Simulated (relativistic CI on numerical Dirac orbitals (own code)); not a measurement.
## Es⁴⁺ (5f9) in a crystal field

Calculated by Dirac-Coulomb-Breit CI, separate exchange-only KLI orbitals for each configuration, a model potential for QED, valence Slater integrals scaled by 0.75, one configuration in a parametric crystal field (own radial code).

Field parameters in Wybourne normalisation. The field is a parameter set, without covalency.

S and J are read from ⟨S²⟩ = S(S + 1) and ⟨J²⟩ = J(J + 1) of each level; they are not fictitious spins.

D3d, B20 = -3750, B40 = 2970, B43 = 870, B60 = -1640, B63 = -1960, B66 = -2730 cm⁻¹, the lowest 16 levels:

```csv
E (cm⁻¹),Degeneracy,Irrep,S,J
0.0,2,Γ4,2.12,7.49
80.7,2,Γ5+Γ6,2.13,7.48
253,2,Γ4,2.13,7.47
544,2,Γ4,2.13,7.46
950,2,Γ5+Γ6,2.14,7.47
1432,2,Γ4,2.12,7.48
1623,2,Γ5+Γ6,2.11,7.48
1724,2,Γ4,2.10,7.49
6992,2,Γ5+Γ6,1.76,4.74
7188,2,Γ4,1.77,4.80
7717,2,Γ4,1.79,4.77
7937,2,Γ4,1.89,5.20
7938,2,Γ5+Γ6,1.80,4.84
8382,2,Γ5+Γ6,1.95,5.33
8407,2,Γ4,1.88,5.08
8487,2,Γ4,1.96,5.39
```

Principal g values of the ground doublet: 1.25, 10.11, 10.11.

C2v, B20 = 1510, B22 = -110, B40 = 450, B42 = -1160, B44 = 610, B60 = -2450, B62 = -50, B64 = 680, B66 = -1130 cm⁻¹, the lowest 16 levels:

```
E (cm⁻¹)  Degeneracy     S     J
     0.0           2  2.14  7.50
     318           2  2.12  7.50
     475           2  2.13  7.49
     578           2  2.13  7.49
     630           2  2.13  7.49
     726           2  2.13  7.49
     858           2  2.12  7.49
     897           2  2.11  7.49
    7224           2  1.73  4.58
    7312           2  1.74  4.62
    7528           2  1.74  4.62
    7672           2  1.76  4.66
    7755           2  1.78  4.74
    7996           2  1.98  5.48
    8103           2  1.96  5.35
    8269           2  1.99  5.47
```

Principal g values of the ground doublet: 0.02, 0.03, 18.73.

The next free-ion level lies 7025 cm⁻¹ above the lowest; the field splits the ground level into components whose J stays near 15/2 as long as their spread is small against that gap.

Levels of this model without a field, named by their leading LS term (the scale mimics covalency, so terms lie below those of the real free ion): 6H°_15/2 0, 4F°_9/2 7025, 6F°_11/2 7662, 6H°_13/2 9784, 4D°_3/2 12716, 6F°_11/2 13870, 6H°_9/2 15245, 6F°_7/2 15640 cm⁻¹.
